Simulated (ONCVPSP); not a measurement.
Plane-wave convergence, ONCV potential for Fr

francium, optimised norm-conserving Vanderbilt (ONCV), made with ONCVPSP 4.0.1 (LDA (Perdew-Wang 92), scalar-relativistic). Core [Xe] 4f14 5d10, reference 6s2 6p6 7s0.5 (charge +0.5). Waves: 6s+7s: rc 2.70 bohr, ncon 4, nbas 7, qcut 4.7 1/bohr, 2 projectors; 6p: rc 3.00 bohr, ncon 4, nbas 8, qcut 5.6 1/bohr, 2 projectors, debl 3.9 Ha; d scattering state at 0.2 Ha: rc 3.00 bohr, ncon 4, nbas 8, qcut 3.7 1/bohr, 2 projectors, debl 1.1 Ha. Local part: polynomial inside 1.70 bohr (lpopt 1, dvloc0 4 Ha). Core correction: none.

In the d channel the program set the typed energies aside and used 0.050, 1.150 Ha.

Problem. For each optimised wave give the share of its norm inside rc, the residual kinetic energy above qcut (Ha) and the cutoffs (Ha) for errors of 10, 1, 0.1 and 0.01 mHa per electron.

Solution.

```tsv
wave	norm inside rc	residual KE	10 mHa	1 mHa	0.1 mHa	0.01 mHa
6s	0.936	9.8e-07	5.2	7.2	8.6	9.9
7s	0.060	1.2e-06	3.6	6.5	8.3	9.8
6p	0.841	6.1e-09	2.9	7.4	9.6	11.2
p projector 2	0.130	3.0e-06	8.6	11.6	13.5	15.0
d projector 1	0.118	2.1e-06	1.5	2.4	3.4	4.7
d projector 2	0.161	6.4e-05	2.9	3.7	6.0	11.9
```

The occupied waves need 7.4 Ha and 9.6 Ha for 1 and 0.1 mHa. Note: no bound ghost flagged; GHOST(+) flagged for s at 112.4 eV.

The ONCVPSP run behind this took 5 s on one thread (processor not recorded).
